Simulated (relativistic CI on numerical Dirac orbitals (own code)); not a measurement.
Level scheme of Lv LVII

These numbers are calculated, not measured: Dirac-Coulomb-Breit CI, separate exchange-only KLI orbitals for each configuration, QED by a radiative potential, unscaled Slater integrals (own radial code, finite nucleus).

Configurations in the expansion (outside the closed core [Kr]): 4d10 4f14, 4d10 4f13 5s, 4d10 4f12 5s2, 4d10 4f13 5p, 4d10 4f12 5s 5p, 4d9 4f14 5s, 4d9 4f13 5s2, 4d10 4f13 5d, 4d10 4f12 5s 5d, 4d10 4f12 5p2, 4d9 4f13 5s 5p, 4d9 4f14 5p, 4d10 4f13 5f, 4d10 4f12 5p 5d, 4d8 4f14 5s2, 4d10 4f13 6s. Levels of other configurations are missing.

```
No.       Configuration  Term  J   E (Ry)    %  Next component (%)         jj configuration (%)
  1           4d10 4f14    1S  0   0.0000  100                                     closed (100)
  2        4d10 4f13 5s   3F°  4  32.3623  100                                 4f7/2^7 5s (100)
  3        4d10 4f13 5s   1F°  3  32.4671   54              46 3F°             4f7/2^7 5s (100)
  4        4d10 4f13 5s   3F°  2  35.7561  100                         4f5/2^5 4f7/2^8 5s (100)
  5        4d10 4f13 5s   3F°  3  35.8405   54              46 1F°     4f5/2^5 4f7/2^8 5s (100)
  6        4d10 4f13 5p    3D  3  41.3798   55               29 3F          4f7/2^7 5p1/2 (100)
  7        4d10 4f13 5p    3G  4  41.4559   42               33 1G          4f7/2^7 5p1/2 (100)
  8        4d10 4f13 5p    3G  3  44.7863   74               19 1F  4f5/2^5 4f7/2^8 5p1/2 (100)
  9        4d10 4f13 5p    3F  2  44.9428   44               33 1D  4f5/2^5 4f7/2^8 5p1/2 (100)
 10       4d10 4f12 5s2    3H  6  65.6451   91                9 1I                 4f7/2^6 (99)
 11       4d10 4f12 5s2    3F  4  65.8086   60               36 1G                4f7/2^6 (100)
 12       4d10 4f12 5s2    1D  2  66.4600   52               31 3P                 4f7/2^6 (99)
 13       4d10 4f12 5s2    3P  0  67.5242   53               46 1S                 4f7/2^6 (98)
 14        4d10 4f13 5p    1D  2  67.9646   54               41 3D           4f7/2^7 5p3/2 (98)
 15        4d10 4f13 5p    3G  5  68.0167  100                              4f7/2^7 5p3/2 (100)
 16        4d10 4f13 5p    1F  3  68.1516   42               39 3D           4f7/2^7 5p3/2 (99)
 17        4d10 4f13 5p    3F  4  68.3708   72               24 1G          4f7/2^7 5p3/2 (100)
 18       4d10 4f12 5s2    3H  5  68.9628  100                            4f5/2^5 4f7/2^7 (100)
 19       4d10 4f12 5s2    1G  4  69.1803   39               36 3F         4f5/2^5 4f7/2^7 (99)
 20       4d10 4f12 5s2    3F  3  69.2387  100                            4f5/2^5 4f7/2^7 (100)
 21       4d10 4f12 5s2    3P  2  69.8065   57               38 3F         4f5/2^5 4f7/2^7 (98)
 22       4d10 4f12 5s2    1I  6  69.9052   91                9 3H         4f5/2^5 4f7/2^7 (99)
 23       4d10 4f12 5s2    3P  1  70.1918  100                            4f5/2^5 4f7/2^7 (100)
 24        4d10 4f13 5p    3D  1  71.2115  100                      4f5/2^5 4f7/2^8 5p3/2 (100)
 25        4d10 4f13 5p    3G  4  71.4892   54               42 1G  4f5/2^5 4f7/2^8 5p3/2 (100)
 26        4d10 4f13 5p    3F  2  71.5747   53               34 3D   4f5/2^5 4f7/2^8 5p3/2 (99)
 27        4d10 4f13 5p    3F  3  71.7277   49               25 1F   4f5/2^5 4f7/2^8 5p3/2 (99)
 28       4d10 4f12 5s2    3H  4  72.4733   71               25 1G         4f5/2^4 4f7/2^8 (99)
 29       4d10 4f12 5s2    3F  2  73.0174   46               42 1D         4f5/2^4 4f7/2^8 (99)
 30  4f12(3H) 5s<4H> 5p   5G°  6  73.6808   36              19 5H°        4f7/2^6 5s 5p1/2 (99)
 31  4f12(1G) 5s<2G> 5p   3G°  4  73.8708   22              20 3F°       4f7/2^6 5s 5p1/2 (100)
 32         4d9 4f14 5s    3D  3  73.9960   98   1 4d10 4f13 5p 3D              4d5/2^5 5s (98)
 33         4d9 4f14 5s    1D  2  74.2106   58               40 3D              4d5/2^5 5s (98)
 34  4f12(3H) 5s<4H> 5p   3I°  7  74.3164   46              26 5H°        4f7/2^6 5s 5p1/2 (99)
 35       4d10 4f12 5s2    1S  0  74.3422   53               46 3P         4f5/2^4 4f7/2^8 (98)
 36     4d10 4f12 5s 5p   3H°  6  74.3725   28              23 3I°        4f7/2^6 5s 5p1/2 (99)
 37  4f12(3H) 5s<2H> 5p   3G°  5  74.3901   41              22 3H°        4f7/2^6 5s 5p1/2 (99)
 38  4f12(3F) 5s<4F> 5p   3G°  5  74.5020   39              16 5F°       4f7/2^6 5s 5p1/2 (100)
 39     4d10 4f12 5s 5p   3F°  4  74.5382   26              21 1G°       4f7/2^6 5s 5p1/2 (100)
 40  4f12(3F) 5s<2F> 5p   3D°  3  74.5438   25              24 3F°       4f7/2^6 5s 5p1/2 (100)
 41  4f12(1D) 5s<2D> 5p   3D°  2  74.5487   27              25 3F°        4f7/2^6 5s 5p1/2 (99)
 42  4f12(1D) 5s<2D> 5p   3D°  1  75.1839   39              21 3P°        4f7/2^6 5s 5p1/2 (99)
 43  4f12(3P) 5s<4P> 5p   3D°  3  75.1849   28              26 3F°        4f7/2^6 5s 5p1/2 (99)
 44  4f12(1D) 5s<2D> 5p   3F°  2  75.1972   25              23 1D°        4f7/2^6 5s 5p1/2 (99)
 45  4f12(1S) 5s<2S> 5p   3P°  0  75.6556   63              32 5D°        4f7/2^6 5s 5p1/2 (99)
```

Energies count from the lowest computed level; ° marks odd parity. Percentages are summed over parent terms; the parents shown are those of the largest component, closed shells are left out there, and <> holds an intermediate term. Filled j subshells are mostly left out of the jj labels.

The mean weight of the leading LS term, summed over parents, in these 45 levels is 59 %, and that of the leading jj configuration (from the same eigenvectors) 99 %, so jj coupling describes them better and the LS labels are nominal.

At this charge energies of transitions that change n are usually good to better than 1 %, and those within a shell (Δn = 0) to a few per cent.

LS names give the leading component of a level, which can be under half, so a name can repeat, a term be missing and a line seem to break the LS rules.

Time and hardware: the run behind this took 1.5 s on one thread (processor not recorded).
